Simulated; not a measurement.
Cm2.25+, 93.75 electrons, occupied as [Rn] 5f(up 3.5, down 3.5) 7s(up 0.5, down 0.25) (fractional occupations, a model configuration).

Method: scalar-relativistic Kohn-Sham, r2SCAN, spin-polarised, spherical densities, finite nucleus; meta-GGA in the generalised Kohn-Sham scheme; Fermi nuclear charge, rms radius 5.8153 fm; computed with a radial shooting solver on a logarithmic mesh with Libxc functionals.

Energy parts (eV):
part                       energy
total                  -849051.17
kinetic                1016074.78
electron-nucleus      -2163357.37
Hartree                 312094.05
exchange-correlation    -13862.64

Orbitals (lengths in bohr, moments of r in powers of bohr; r(max) is where P^2 peaks; r(90%) holds 90 % of the orbital's charge):
\begin{tabular}{lrrrrr}
orbital & occ. & eigenvalue (eV) & <r^4> & r(90%) & r(max) \\ \hline
1s up & 1 & -128861.3 & 1.558e-07 & 0.0238 & 0.007508 \\
1s down & 1 & -128861.3 & 1.558e-07 & 0.0238 & 0.007508 \\
2s up & 1 & -24551.09 & 0.00002087 & 0.0841 & 0.04517 \\
2s down & 1 & -24551.09 & 0.00002087 & 0.0841 & 0.04517 \\
2p up & 3 & -20090.70 & 0.00001987 & 0.0830 & 0.03908 \\
2p down & 3 & -20090.70 & 0.00001987 & 0.0830 & 0.03908 \\
3s up & 1 & -6315.749 & 0.0007329 & 0.204 & 0.1282 \\
3s down & 1 & -6315.748 & 0.0007329 & 0.204 & 0.1282 \\
3p up & 3 & -5086.025 & 0.0009045 & 0.215 & 0.1320 \\
3p down & 3 & -5086.025 & 0.0009045 & 0.215 & 0.1320 \\
3d up & 5 & -4083.533 & 0.0007041 & 0.203 & 0.1083 \\
3d down & 5 & -4083.532 & 0.0007041 & 0.203 & 0.1083 \\
4s up & 1 & -1674.051 & 0.01446 & 0.427 & 0.2848 \\
4s down & 1 & -1674.047 & 0.01446 & 0.427 & 0.2848 \\
4p up & 3 & -1271.743 & 0.02047 & 0.466 & 0.3062 \\
4p down & 3 & -1271.739 & 0.02047 & 0.466 & 0.3062 \\
4d up & 5 & -888.3297 & 0.02546 & 0.494 & 0.3090 \\
4d down & 5 & -888.3249 & 0.02546 & 0.494 & 0.3090 \\
4f up & 7 & -491.5443 & 0.02745 & 0.505 & 0.2668 \\
4f down & 7 & -491.5402 & 0.02745 & 0.504 & 0.2668 \\
5s up & 1 & -396.1511 & 0.2497 & 0.867 & 0.5865 \\
5s down & 1 & -396.1470 & 0.2497 & 0.867 & 0.5865 \\
5p up & 3 & -269.6188 & 0.4138 & 0.984 & 0.6526 \\
5p down & 3 & -269.6149 & 0.4137 & 0.984 & 0.6526 \\
5d up & 5 & -141.0074 & 0.8165 & 1.17 & 0.7307 \\
5d down & 5 & -140.9989 & 0.8165 & 1.17 & 0.7307 \\
5f up & 3.5 & -24.2317 & 6.483 & 1.93 & 0.9155 \\
5f down & 3.5 & -24.2031 & 6.410 & 1.92 & 0.9153 \\
6s up & 1 & -74.8225 & 5.893 & 1.91 & 1.237 \\
6s down & 1 & -74.8195 & 5.887 & 1.91 & 1.237 \\
6p up & 3 & -44.1884 & 14.11 & 2.38 & 1.480 \\
6p down & 3 & -44.1698 & 13.92 & 2.38 & 1.479 \\
7s up & 0.5 & -18.0675 & 199.2 & 4.63 & 2.982 \\
7s down & 0.25 & -17.5620 & 201.9 & 4.65 & 2.978 \\
\end{tabular}

The highest occupied level is 7s down at -17.562 eV. The electron density at the nucleus is 9.647e+06 e/bohr^3 (large components only). Spin moment in Bohr magnetons: 0.25.

Cost: the calculation behind this took 0.3 s (wall time) on one thread (processor not recorded).
